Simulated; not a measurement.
Question: Charge is removed step by step from the 6s down level of Bi+, starting from [Xe] 4f14 5d10 6s(up 1, down 1) 6p2. All-electron calculation, scalar-relativistic Kohn-Sham, PBE, spin-polarised, spherical densities, finite nucleus; open shells are filled with parallel spins first (spin-orbit coupling, left out, can overturn this in heavy ions); Fermi nuclear charge, rms radius 5.5211 fm. Program: a radial shooting solver on a logarithmic mesh with Libxc functionals. At the starting occupation the eigenvalue is -21.348 eV. Estimate the energy to remove one whole electron from this level, the eigenvalue at the end, and how far E(n) bends from a straight line.

Answer: Delta-SCF 25.812 eV; final eigenvalue -30.398 eV; the deviation from the straight line is -1.133 eV at 0.5 electron removed, the largest on the grid computed. Slater's transition state (half an electron removed) gives 25.792 eV. Integrating minus the eigenvalue over the occupation (Janak's theorem) gives 25.821 eV. In this scalar-relativistic scheme the density is built from large components alone, so the theorem holds only approximately. The mean slope of the eigenvalue, de/dn, is 9.05 eV per electron.

Timing: 11 timed runs behind this took 0.28 to 0.29 s of wall time each (median 0.29 s), on one thread (processor not recorded).
